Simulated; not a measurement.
Consider the cleavage of the B–Si bond: `NB[SiH2][SeH]` + `CCN` → `CCNBN` + `[SiH3][SeH]`.

Isolated molecules relaxed with PBE0-D4/def2-TZVP; ΔE leaves out vibrations. CCSD(T)/CBS adds triple-zeta CCSD(T) − MP2 to the extrapolated MP2 energy (def2 sets, frozen cores). For Se outer-core shells are correlated without core-valence functions, which leaves a few kJ/mol of doubt a bond. Scalar relativity is left out up to krypton. One conformer a species, not always the lowest.

```csv
species,MP2/CBS(def2) energy (Eh)
`NB[SiH2][SeH]`,-2772.87572
`CCN`,-134.95965
`CCNBN`,-215.72321
`[SiH3][SeH]`,-2692.15498
```

Work out ΔE.

ΔE = (-215.72321) + (-2692.15498) − (-2772.87572) − (-134.95965) = -0.04282 Eh = -1.17 eV. CCSD(T)/CBS gives -1.10 eV.

Largest T1 diagnostic among the species: 0.012.

From PBE to PBE0 (25 % exact exchange), in def2-TZVPP and without D4, ΔE moves by −0.05 eV. In def2-TZVPP, CCSD(T) changes the Hartree–Fock value by +0.16 eV (the triples alone add +0.02 eV) and MP2 changes it by +0.10 eV.

Wall-clock times of runs on species here (6 to 14 atoms): PBE0-D4/def2-TZVPP single point (4 runs), 1.2 to 3.2 s each; CCSD(T)/def2-TZVPP single point (4 runs), 10 s to 3.3 min each. They ran on 2 to 4 threads of Arm Neoverse V1 or Arm Neoverse V2 (where recorded). Some hosts were shared, and the program was a development build.
